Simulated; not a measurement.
Results of a calculation; reference values are marked as such.
Ra2+, 86 electrons, occupied as [Rn]. Level of theory: Dirac Kohn-Sham, BLYP, spin-unpolarised, spherical densities, point nucleus; speed of light set to 1370.36 atomic units (10 times the physical value, a model run) (a radial shooting solver on a logarithmic mesh with Libxc functionals).

Normalised radial functions P(r) = r R(r) (large component), r in bohr:

| r | 5d3/2 |
|---|---|
| 0.0006661 | 0.0000 |
| 0.0008955 | 0.0000 |
| 0.001204 | 0.0000 |
| 0.001619 | 0.0000 |
| 0.002176 | 0.0001 |
| 0.00295 | 0.0002 |
| 0.003966 | 0.0005 |
| 0.005332 | 0.0011 |
| 0.007168 | 0.0026 |
| 0.009638 | 0.0058 |
| 0.01306 | 0.0132 |
| 0.01756 | 0.0281 |
| 0.02361 | 0.0573 |
| 0.03174 | 0.1101 |
| 0.04268 | 0.1951 |
| 0.05784 | 0.3123 |
| 0.07776 | 0.4178 |
| 0.1046 | 0.4272 |
| 0.1406 | 0.2340 |
| 0.1905 | -0.1839 |
| 0.2561 | -0.5735 |
| 0.3444 | -0.5640 |
| 0.463 | -0.0038 |
| 0.6225 | 0.7612 |
| 0.8436 | 1.1675 |
| 1.134 | 0.9813 |
| 1.525 | 0.5315 |
| 2.05 | 0.1857 |
| 2.756 | 0.0389 |
| 3.736 | 0.0040 |
| 5.022 | 0.0002 |
| 6.753 | 0.0000 |

5d3/2: eigenvalue -87.780 eV, 2 radial nodes at r = 0.169, 0.464 bohr, <r> = 0.985 bohr, 90 % of the charge inside 1.44 bohr.

Run time: the run behind this needed 0.14 s (wall time) on one thread (processor not recorded).
